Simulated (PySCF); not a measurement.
Job file and geometry (Å, from GFN2-xTB) of an NMR shielding run on `InChI=1S/C4H9BF2S/c1-3-8-4(2)5(6)7/h4H,3H2,1-2H3/t4-/m0/s1`, PySCF, GIAO PBE0/pcSseg-1 NMR shielding, non-relativistic, gas phase; density fitting, a coarse starting grid and PySCF grid level 2 are the driver's defaults:

```
$ OMP_NUM_THREADS=1 python probes_run.py task.json out

{"job": {"kind": "nmr", "xc": "PBE0", "basis": "pcSseg-1"}, "charge": 0, "multiplicity": 1}
C      2.840740     0.513935     0.221129
C      1.470689     0.139978    -0.310797
S      0.337807    -0.210274     1.089300
C     -1.283866    -0.374138     0.165977
C     -2.180111    -1.372214     0.878393
B     -1.615530     1.153931     0.290603
F     -1.149518     2.054399    -0.565523
F     -2.293721     1.666882     1.300705
H      2.776278     1.408285     0.835612
H      3.248133    -0.291810     0.827075
H      3.517615     0.706564    -0.608262
H      1.039805     0.956508    -0.888533
H      1.518409    -0.762174    -0.922150
H     -1.018857    -0.728555    -0.830039
H     -1.682780    -2.335260     0.970639
H     -3.100606    -1.502102     0.312782
H     -2.431486    -1.011924     1.872640
```

Problem. What does the program print?

Solution. 
```
coarse grid: 14808 points
cycle   1  E = -779.9583836262  dE =  7.235e-01  |g| = 6.580e-01  |ddm| = 3.561e+00
cycle   2  E = -779.9134339020  dE =  4.495e-02  |g| = 8.888e-01  |ddm| = 8.749e-01
cycle   3  E = -780.0349670855  dE = -1.215e-01  |g| = 6.252e-02  |ddm| = 4.765e-01
cycle   4  E = -780.0356759413  dE = -7.089e-04  |g| = 2.902e-02  |ddm| = 7.401e-02
cycle   5  E = -780.0358664297  dE = -1.905e-04  |g| = 5.511e-03  |ddm| = 2.528e-02
cycle   6  E = -780.0358729115  dE = -6.482e-06  |g| = 2.628e-03  |ddm| = 8.867e-03
final grid: 139344 points
cycle   7  E = -780.0933534647  dE = -5.710e-05  |g| = 1.094e-02  |ddm| = 2.918e-02
cycle   8  E = -780.0933315437  dE =  2.192e-05  |g| = 1.424e-02  |ddm| = 2.200e-02
cycle   9  E = -780.0933823769  dE = -5.083e-05  |g| = 9.765e-04  |ddm| = 1.372e-02
cycle  10  E = -780.0933826037  dE = -2.268e-07  |g| = 2.663e-04  |ddm| = 1.146e-03
cycle  11  E = -780.0933826181  dE = -1.438e-08  |g| = 8.031e-05  |ddm| = 2.424e-04
cycle  12  E = -780.0933826195  dE = -1.434e-09  |g| = 2.283e-05  |ddm| = 1.019e-04
cycle  13  E = -780.0933826196  dE = -1.082e-10  |g| = 3.598e-06  |ddm| = 1.865e-05
converged SCF energy = -780.0933826196

GIAO shielding tensors (ppm)
atom      isotropic    diamagn.    paramagn.     s11        s22        s33       span
  0 C      172.456     245.999     -73.543    160.324    167.588    189.457     29.133
  1 C      150.507     254.135    -103.628    119.668    158.451    173.402     53.734
  2 S      510.041    1060.629    -550.589    312.452    437.966    779.705    467.252
  3 C      155.886     257.838    -101.952    125.426    169.062    173.169     47.743
  4 C      170.846     244.870     -74.025    153.590    170.151    188.797     35.207
  5 B       79.251     194.948    -115.698     63.795     81.598     92.359     28.563
  6 F      276.892     470.516    -193.623    155.103    314.309    361.264    206.160
  7 F      285.010     466.513    -181.504    158.616    316.009    380.403    221.788
  8 H       30.505      29.311       1.194     25.615     29.377     36.522     10.907
  9 H       30.525      29.054       1.470     25.741     28.848     36.984     11.243
 10 H       30.316      27.637       2.679     25.411     27.118     38.419     13.007
 11 H       28.979      33.923      -4.944     22.785     30.674     33.479     10.694
 12 H       29.042      33.525      -4.483     23.419     28.598     35.108     11.689
 13 H       29.896      35.251      -5.355     24.635     30.206     34.847     10.212
 14 H       30.316      29.462       0.854     25.266     28.902     36.780     11.514
 15 H       30.302      27.687       2.614     25.124     27.165     38.616     13.492
 16 H       30.340      29.221       1.119     25.877     28.829     36.315     10.438
```

Size and cost of the density-fitted run: 188 basis functions, 37 s wall time on 1 thread of an Arm Neoverse V1, shared host; peak memory 0.84 GiB.
